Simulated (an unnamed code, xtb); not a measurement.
Final energies of GeO(OH)2, multiplicity 1 in kcal/mol relative to the start "trigonal planar", each level at its own relaxed geometry (xtb for GFN2-xTB, else the unnamed code in def2-TZVP; correlated levels with the program's default frozen cores; the unnamed code runs restricted). An optimiser finds the nearest stationary point, so a lower structure may exist.

MP2 started from a stationary point reached with PBE0/def2-TZVP, and so inherits that basin.

The structure taken as zero, at frozen-core MP2/def2-TZVP:

```xyz
6

Ge     0.3022     0.0000     0.0145
O      1.9400     0.0000     0.0903
O     -0.8044     1.3478    -0.0375
H     -0.3168     2.1846    -0.0150
O     -0.8044    -1.3478    -0.0375
H     -0.3168    -2.1846    -0.0150
```
Charge 0, spin multiplicity 1.

```tsv
start	ends at MP2 as	GFN2-xTB	PBE	PBE0	MP2
trigonal planar	same bonds, planar with angles of 101°, 129° and 129° (C2v)	0.0	0.0	0.0	0.0
T-shaped	same bonds, planar with angles of 103°, 128° and 129° (Cs); against the zero: another conformation or arrangement	-2.4	0.4	0.4	…
```

Task: Estimate the withheld MP2 energies.

Result: 
- T-shaped, MP2: 0.5
